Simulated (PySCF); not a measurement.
Someone meant to run CASSCF(5,7)/6-31G run with PySCF on CHN, charge +1, doublet, at a GFN2-xTB geometry (a state made from the parent by changing its charge; the spin is typed, not shown lowest).

The PySCF input:
```python
from pyscf import gto, scf, mcscf
import numpy

mol = gto.Mole()
mol.atom = '''
    C    -0.000000   -0.000000   -0.483127
    N     0.000000    0.000000    0.641659
    H    -0.000000   -0.000000   -1.592853
'''
mol.basis = '6-31g'
mol.charge = 1
mol.spin = 1
mol.verbose = 4
mol.build()

mf = scf.ROHF(mol)
mf.kernel()
mc = mcscf.CASSCF(mf, 21, 5)
mc.fix_spin_(ss=0.75)
mc.kernel()
occ = numpy.linalg.eigvalsh(mc.fcisolver.make_rdm1(mc.ci, mc.ncas, mc.nelecas))[::-1]
ss = mc.fcisolver.spin_square(mc.ci, mc.ncas, mc.nelecas)[0]
print('natural occupations', occ.round(4), ' <S^2>', round(ss, 4))
```

What the program printed (banner, timings and long lists left out):

```
method = ROHF
initial guess = minao
damping factor = 0
level_shift factor = 0
DIIS = <class 'pyscf.scf.diis.CDIIS'>
diis_start_cycle = 1
diis_space = 8
diis_damp = 0
SCF conv_tol = 1e-09
SCF conv_tol_grad = None
SCF max_cycles = 50
direct_scf = True
direct_scf_tol = 1e-13
num. doubly occ = 6  num. singly occ = 1
Set gradient conv threshold to 3.16228e-05
init E= -92.9814436953152
  HOMO = -0.406645276894014  LUMO = 0.103931794544247  gap/eV = 13.89351
cycle= 1 E= -92.2780180695886  delta_E= 0.703  |g|= 0.491  |ddm|= 1.27
  HOMO = -0.774167691820458  LUMO = -0.243406751261142  gap/eV = 14.44274
cycle= 2 E= -92.3558838057056  delta_E= -0.0779  |g|= 0.158  |ddm|= 0.607
  HOMO = -0.696143946671385  LUMO = -0.169207753893788  gap/eV = 14.33866
cycle= 3 E= -92.3616192884167  delta_E= -0.00574  |g|= 0.0623  |ddm|= 0.131
  HOMO = -0.681072502813336  LUMO = -0.160142104865109  gap/eV = 14.17524
cycle= 4 E= -92.3627037588418  delta_E= -0.00108  |g|= 0.0166  |ddm|= 0.0458
  HOMO = -0.685330858858775  LUMO = -0.161551738876679  gap/eV = 14.25276
cycle= 5 E= -92.3628326305946  delta_E= -0.000129  |g|= 0.00398  |ddm|= 0.0191
  HOMO = -0.685219150252885  LUMO = -0.161414800049264  gap/eV = 14.25344
cycle= 6 E= -92.3628571714204  delta_E= -2.45e-05  |g|= 0.00166  |ddm|= 0.00951
  HOMO = -0.685157158344913  LUMO = -0.161260300528897  gap/eV = 14.25596
cycle= 7 E= -92.3628638804028  delta_E= -6.71e-06  |g|= 0.000808  |ddm|= 0.00439
  HOMO = -0.685074340069433  LUMO = -0.161258072696054  gap/eV = 14.25377
cycle= 8 E= -92.362864902089  delta_E= -1.02e-06  |g|= 0.000174  |ddm|= 0.00221
  HOMO = -0.685054651917138  LUMO = -0.161246659766656  gap/eV = 14.25354
cycle= 9 E= -92.3628649261482  delta_E= -2.41e-08  |g|= 1e-05  |ddm|= 0.000351
  HOMO = -0.685053453934641  LUMO = -0.16124693377705  gap/eV = 14.25350
cycle= 10 E= -92.3628649261976  delta_E= -4.94e-11  |g|= 2.13e-06  |ddm|= 1.6e-05
  HOMO = -0.685053206799847  LUMO = -0.161246885460845  gap/eV = 14.25350
Extra cycle  E= -92.3628649261994  delta_E= -1.82e-12  |g|= 9.26e-07  |ddm|= 2.01e-06
converged SCF energy = -92.3628649261994
Traceback (most recent call last):
  File "input.py", line 20, in <module>
  File "site-packages/pyscf/mcscf/mc1step.py", line 870, in kernel
  File "site-packages/pyscf/mcscf/casci.py", line 878, in check_sanity
AssertionError
```

Diagnose this run.

The active space reaches past the basis. The run stops with an error: `AssertionError`. Mend: 7 orbitals.
```diff
 mf.kernel()
-mc = mcscf.CASSCF(mf, 21, 5)
+mc = mcscf.CASSCF(mf, 7, 5)
 mc.fix_spin_(ss=0.75)
```
The mended run converges to -92.45645 Eh.
